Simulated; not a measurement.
`C[O][Mo](=[O])([F])=[S]` + NH₃ → `[NH2][Mo](=[O])([F])=[S]` + CH₃OH  (ligand exchange at a Mo–O bond)

Calculated with an electronic-structure code (gas phase, PBE0-D4/def2-TZVP geometries, no zero-point term in ΔE). CCSD(T)/CBS is the MP2 limit (def2-TZVPP, def2-QZVPP) plus CCSD(T) − MP2 in def2-TZVPP, frozen cores. This one scheme is used for every species. DFT in def2-TZVPP. def2 core potentials past Kr. For Mo outer-core shells are correlated without core-valence functions, which leaves a few kJ/mol of doubt a bond. Each species was taken in one conformer, which may not be the lowest.

**Question.** Is it downhill or uphill in electronic energy at CCSD(T)/CBS, and by how much? (An estimate is asked.)

**Answer.** The calculation gave: Uphill: ΔE = +8.3 kcal/mol.

**Question.** What do these levels give: r2SCANh-D4, PBE, LC-ωPBE, HF/def2-SVP, HF/def2-QZVPP, SCS-MP2/def2-QZVPP? (Best estimate.)

**Answer.** Computed: r2SCANh-D4 9.0, PBE 8.4, LC-ωPBE 8.0, HF/def2-SVP 7.2, HF/def2-QZVPP 7.5, SCS-MP2/def2-QZVPP 8.9 kcal/mol.

Largest T1 diagnostic among the species: 0.025, so the coupled-cluster value is less sure than usual.

From PBE to PBE0 (25 % exact exchange), in def2-TZVPP and without D4, ΔE moves by −1.0 kcal/mol. Leaving LDA and LC-ωPBE aside and taking each functional with its dispersion term where it has one, the values, not all of them listed here, spread over 2.4 kcal/mol, from HSE06-D4 to B97M-V.

Wall times of runs on species here (4 to 9 atoms): PBE0-D4/def2-TZVPP single point (4 runs), 0.46 to 4.3 s each; CCSD(T)/def2-TZVPP single point (4 runs), 1.6 s to 9.1 min each. They ran on 2 to 4 threads of AMD EPYC 7R13 or Arm Neoverse V1 (where recorded). Some hosts were shared with other jobs. The program was a development build.
